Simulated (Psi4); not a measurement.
HCl$_{3}$HfO, charge -1, doublet, at a GFN2-xTB geometry (such geometries of metal compounds can be far from the true shape) (the multiplicity is a formal guess) (core potentials on Hf) (a gas-phase anion, which may not be bound at this level).

The Psi4 input:
```
memory 2 GB

molecule {
-1 2
Hf   -0.13728403    0.09893992    0.02964004
Cl    1.93657247    0.72050589   -0.74415034
Cl    0.44231920   -0.22902000    2.22945528
Cl   -0.79789979   -1.35116414   -1.66772843
O    -1.81935876    0.89921023    0.15511059
H    -2.43754201    0.29717480   -0.27376852
}

set {
  basis def2-svp
  reference uhf
}

energy('scf')
print_variables()
```

Task: Give the number of basis functions at the level HF/def2-SVP (Psi4).

Result: 105

Task: Predict the nuclear repulsion energy from HF/def2-SVP.

Result: 369.6688 Eh

Task: What total energy does HF/def2-SVP give?

Result: -1501.2253 Eh

A gas-phase anion may not be bound at this level; its values then depend on the basis.

These values belong to the state on which the SCF converged, which isn't shown to be the lowest.
